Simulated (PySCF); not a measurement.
## Si2GeH6F2

The system: Si2GeH6F2, a small molecule; neutral, singlet. The structure, one conformer, was relaxed in the gas phase by PBE0-D3(BJ)/def2-SVP. No frequency run checks that it is a minimum.

SMILES: [F][Ge]([F])([SiH3])[SiH3]

Coordinates in Å:
```
Ge1    -0.614   -0.434    0.001
Si2     0.682   -0.318   -2.006
Si3    -0.056    0.746    2.004
F4     -2.249    0.015   -0.416
F5     -0.757   -2.121    0.429
H6      0.834    1.117   -2.386
H7      2.024   -0.914   -1.738
H8     -0.014   -1.071   -3.088
H9     -1.113    0.489    3.024
H10     1.268    0.257    2.490
H11     0.026    2.204    1.697
```

Shieldings: GIAO PBE0/pcSseg-2. Shifts are against computed references at the same level: H TMS (σ 31.24 ppm), Si TMS (σ 341.3 ppm). Core levels by delta-SCF with SCAN, pcX-2 on the ionised atom and pcseg-1 elsewhere, spin-free X2C (2p3/2 is the spin-free 2p value less a third of a first-order spin-orbit splitting); from the vacuum level, for chosen atoms.

Give the NMR and core-level values of the distinct atoms.


```json
{"atoms": "Ge1", "bonded to": "2 F + 2 Si", "σ (ppm)": "1196.4", "δ (ppm)": "-", "core level (eV)": "-"}
{"atoms": "Si2 Si3", "bonded to": "1 Ge + 3 H", "σ (ppm)": "444.3", "δ (ppm)": "-103.1", "core level (eV)": "2p3/2 107.10"}
{"atoms": "F4", "bonded to": "1 Ge", "σ (ppm)": "338.7", "δ (ppm)": "-", "core level (eV)": "1s 691.10"}
{"atoms": "F5", "bonded to": "1 Ge", "σ (ppm)": "339.0", "δ (ppm)": "-", "core level (eV)": "1s 691.09"}
{"atoms": "H6 H7 H8", "bonded to": "1 Si", "σ (ppm)": "27.50", "δ (ppm)": "3.74", "core level (eV)": "-"}
{"atoms": "H9 H10 H11", "bonded to": "1 Si", "σ (ppm)": "27.50", "δ (ppm)": "3.74", "core level (eV)": "-"}
```

Values are those of this one static structure, with the three H of a rotating XH3 group averaged; atoms that internal rotation interchanges would show their mean in an NMR spectrum.

By CAM-B3LYP/def2-SVPD (TDDFT singlets, Tamm-Dancoff triplets, ionisation by delta-SCF), where does absorption start, and what does vertical ionisation take?

The lowest singlet lies at 5.99 eV (f 0.006), the strongest of the first 6 at 7.09 eV (f 0.942), the lowest triplet at 5.34 eV; vertical ionisation takes 10.09 eV.

Shieldings and excitations lack spin-orbit coupling, which matters at and next to atoms heavier than Zn.

The 3 runs behind this took 2.7 min in all, one thread each of AMD EPYC 7R43 64-Core on a shared host, launched as `OMP_NUM_THREADS=1 python cluster_run.py task.json out`.
